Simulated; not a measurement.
Values are calculated unless marked as measured or tabulated.
Correlation energies from several functionals, in hartree. Species: Yb+ [Xe] 4f14 6s1; P3+ [Ne] 3s2; Og [Rn] 5f14 6d10 7s2 7p6; Rb4+ [Ar] 3d10 4s2 4p3. Level of theory: non-relativistic Kohn-Sham, r2SCAN, spin-polarised, spherical densities, point nucleus; meta-GGA in the generalised Kohn-Sham scheme (a radial shooting solver on a logarithmic mesh with Libxc functionals). Every spin shell is full or empty, so the densities are truly spherical. Functionals are evaluated on that one density, not self-consistently.

| functional | Yb+ | P3+ | Og | Rb4+ |
|---|---|---|---|---|
| PW92 | -7.0718 | -1.0004 | -12.885 | -3.1308 |
| PZ | -7.0749 | -0.99840 | -12.907 | -3.1249 |
| Wigner | -3.7061 | -0.62898 | -6.4050 | -1.7029 |
| Chachiyo | -6.9909 | -0.98325 | -12.760 | -3.0854 |
| PBE | -4.1068 | -0.44215 | -7.8600 | -1.6477 |
| PW91 | -4.4137 | -0.49205 | -8.3917 | -1.7972 |
| OP (B88) | -3.6268 | -0.49169 | -6.4969 | -1.5783 |
| TPSS | -4.1048 | -0.44687 | -7.8543 | -1.6511 |
| revTPSS | -4.1415 | -0.45863 | -7.9088 | -1.6734 |
| SCAN | -4.1674 | -0.44669 | -7.9012 | -1.6498 |
| r2SCAN | -4.1845 | -0.45061 | -7.9053 | -1.6634 |
| Tao-Mo | -4.0089 | -0.40254 | -7.7231 | -1.5771 |

Timing: 4 timed runs behind this took 0.18 to 0.52 s of wall time each, on one thread (processor not recorded).
